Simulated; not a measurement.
Effect of the nuclear size on neutral nobelium, [Rn] 5f14 7s2. Calculated with a radial shooting solver on a logarithmic mesh with Libxc functionals: Dirac Kohn-Sham, relativistic LDA (MacDonald-Vosko exchange, VWN5 correlation), spin-unpolarised, spherical densities, finite nucleus; Fermi nuclear charge, rms radius 5.9 fm. The rms radius is varied about that value; shifts are against it.

rms radius (fm)	total energy shift (eV)	density at nucleus (e/bohr^3)	1s1/2 shift (meV)	2s1/2 shift (meV)	5p1/2 shift (meV)	6s1/2 shift (meV)	6p1/2 shift (meV)	7s1/2 shift (meV)	7p1/2 (empty) shift (meV)
5.0672	-252	1.586e+07	-93600	-17600	-32.4	-61.6	-1.07	-2.51	1.65
5.5155	-118	1.491e+07	-43700	-8230	-15.1	-28.7	-0.504	-1.17	0.771
5.8989	0	1.42e+07	0.000	0.000	0.000	0.000	0.000	0.000	0.000
6.3295	135	1.349e+07	50000	9410	17.4	32.8	0.590	1.34	-0.882
6.6953	251	1.295e+07	93300	17500	32.5	61.2	1.11	2.49	-1.64

Slopes of the eigenvalues against <r^2> in GHz/fm^2, as finite differences over the two radii next to the reference (eigenvalue slopes, not the field-shift constants of lines): 1s1/2 2350000, 2s1/2 442000, 5p1/2 816, 6s1/2 1540, 6p1/2 27.4, 7s1/2 62.8, 7p1/2 (empty) -41.5.

Time and hardware: 5 timed runs behind this took 0.27 s of wall time each, on one thread (processor not recorded).
